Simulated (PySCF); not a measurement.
# Radial density of U²⁺ (uranium, charge +2)

MN15, [Rn] 5f3 7s1, 7s spin antiparallel (an excited configuration). Computed with PySCF 2.14 in ANO-RCC-VTZP, with the spin-free X2C one-electron Hamiltonian (Gaussian nucleus).

| r (bohr) | 4πr²ρ (e/bohr) | 4πr²(ρα − ρβ) |
| --- | --- | --- |
| 0.0111 | 130.1 | -0.0005 |
| 0.0187 | 116.8 | 0.0009 |
| 0.0315 | 163.2 | -0.0050 |
| 0.0529 | 167.2 | -0.0038 |
| 0.0891 | 151.2 | 0.0260 |
| 0.150 | 148.8 | 0.2779 |
| 0.252 | 116.7 | 0.4989 |
| 0.424 | 73.46 | -0.0074 |
| 0.713 | 37.17 | 1.2635 |
| 1.20 | 14.85 | 2.2397 |
| 2.02 | 5.212 | 0.7530 |
| 3.39 | 0.6816 | -0.3342 |
| 5.71 | 0.05577 | -0.0547 |
| 9.60 | 1.950e-05 | 0.0000 |

Densities and radii are taken from the X2C orbitals without a picture-change correction, which distorts them close to the nucleus.

⟨L²⟩ = 34.03 against 42 for a pure I term, so this real determinant mixes terms. Spin-orbit coupling, absent here, splits the open shell strongly. With the s spin flipped the determinant is a mixture of two multiplicities, not a spectroscopic state.
